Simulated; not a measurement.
Reaction (redistribution): `CC(C)O[SiH](F)F` + `BC(C)C` → `CC(C)[SiH](F)F` + `BOC(C)C`

Isolated molecules relaxed with PBE0-D4/def2-TZVP; ΔE leaves out vibrations. CBS: MP2 limit from def2 TZ/QZ plus the TZ coupled-cluster correction, frozen cores. One conformer a species, not always the lowest.

```
          species  CCSD(T)/CBS(def2) energy (Eh)
`CC(C)O[SiH](F)F`                     -683.00793
         `BC(C)C`                     -144.34943
 `CC(C)[SiH](F)F`                     -607.79220
        `BOC(C)C`                     -219.57904
```

Problem. Work out ΔE.

Solution. ΔE = (-607.79220) + (-219.57904) − (-683.00793) − (-144.34943) = -0.01388 Eh = -36.4 kJ/mol.

Largest T1 diagnostic among the species: 0.012.

In def2-TZVPP, CCSD(T) changes the Hartree–Fock value by −17.7 kJ/mol (the triples alone add −3.6 kJ/mol) and MP2 changes it by −17.4 kJ/mol. From PBE to PBE0 (25 % exact exchange), in def2-TZVPP and without D4, ΔE moves by +7.0 kJ/mol.

Wall-clock times of runs on species here: PBE0-D4/def2-TZVP vibrational analysis (3 runs), 2.5 to 5.3 min each. They ran on 2 to 4 threads (processor not recorded), plus one NVIDIA H100 GPU for one of the runs. Some shared GPUs; development build.
